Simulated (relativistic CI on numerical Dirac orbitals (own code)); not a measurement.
Calculated at this level of theory: Dirac-Coulomb-Breit CI, separate exchange-only KLI orbitals for each configuration, a model potential for QED, unscaled Slater integrals (own radial code, finite nucleus).

Configurations in the expansion (outside the closed core [Ne]): 3s2 3p6 3d5, 3s2 3p5 3d6, 3s2 3p4 3d7, 3s 3p6 3d6, 3p6 3d7, 3s 3p5 3d7, 3s2 3p6 3d4 4s, 3s2 3p6 3d4 4p, 3s2 3p4 3d6 4s, 3s2 3p6 3d4 4d, 3s2 3p4 3d6 4p, 3s2 3p5 3d5 4s, 3s2 3p6 3d4 4f, 3s2 3p5 3d5 4p, 3s 3p5 3d6 4s, 3s2 3p6 3d3 4s2, 3s 3p5 3d6 4p, 3s2 3p6 3d3 4s 4p, 3s 3p6 3d5 4s, 3s2 3p5 3d4 4s2. Levels of other configurations are missing.

At this charge energies of transitions that change n are usually good to better than 1 %, and those within a shell (Δn = 0) to a few per cent.

Outline of the computed level scheme of Cm LXXIV. Lowest level of each configuration: 3s2 3p6 3d5 2D_5/2 at 0.000 eV; 3s2 3p5 3d6 4G°_11/2 at 676.151 eV.

Some strong electric-dipole decays among the lowest 45 levels: 3s2 3p5 3d6 2D°_5/2 → 3s2 3p6 3d5 2D_5/2 (5.7e+12 s⁻¹); 3s2 3p5 3d6 2P°_3/2 → 3s2 3p6 3d5 2D_5/2 (4.9e+12 s⁻¹); 3s2 3p5 3d6 4D°_7/2 → 3s2 3p6 3d5 2D_5/2 (1.7e+12 s⁻¹); 3s2 3p5 3d6 4D°_7/2 → 3s2 3p6 3d5 2D_5/2 (4.6e+11 s⁻¹); 3s2 3p5 3d6 2P°_3/2 → 3s2 3p6 3d5 2D_5/2 (6.3e+10 s⁻¹); 3s2 3p5 3d6 2P°_1/2 → 3s2 3p6 3d5 4D_3/2 (3.7e+10 s⁻¹); 3s2 3p5 3d6 2D°_5/2 → 3s2 3p6 3d5 4G_7/2 (3.1e+10 s⁻¹); 3s2 3p5 3d6 4G°_11/2 → 3s2 3p6 3d5 2H_11/2 (3.0e+10 s⁻¹).

LS names give the leading component of a level, which can be under half, so a name can repeat, a term be missing and a line seem to break the LS rules.

The run behind this took 17 s of wall time on one thread (processor not recorded).
